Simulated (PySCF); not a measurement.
O2Ti, triplet, geometry from GFN2-xTB (such geometries of metal compounds can be far from the true shape) (the multiplicity is a formal guess).

PySCF was given this input:
```python
from pyscf import gto, scf, dft

mol = gto.Mole()
mol.atom = '''
    Ti    0.087135    0.016677    0.105040
    O     1.094196    0.190064   -1.185323
    O    -1.333819   -0.235927    0.896463
'''
mol.basis = '6-31g**'
mol.charge = 0
mol.spin = 2
mol.verbose = 4
mol.build()

mf = dft.UKS(mol)
mf.xc = 'wb97x'
mf.grids.atom_grid = (99, 590)
mf.grids.prune = None
mf.kernel()
```

Problem. What nuclear repulsion energy does WB97X/6-31G** (PySCF) give?

Solution. 123.6629 Eh

Problem. Estimate the Mulliken (on the basis functions themselves) charges in atom order that WB97X/6-31G** returns for this input.

Solution. Ti1 0.95, O2 -0.47, O3 -0.47

Problem. Estimate the number of basis functions that WB97X/6-31G** returns for this input.

Solution. 62

Problem. What dipole moment does WB97X/6-31G** give?

Solution. 0.82 D

These values belong to the state on which the SCF converged, which isn't shown to be the lowest.
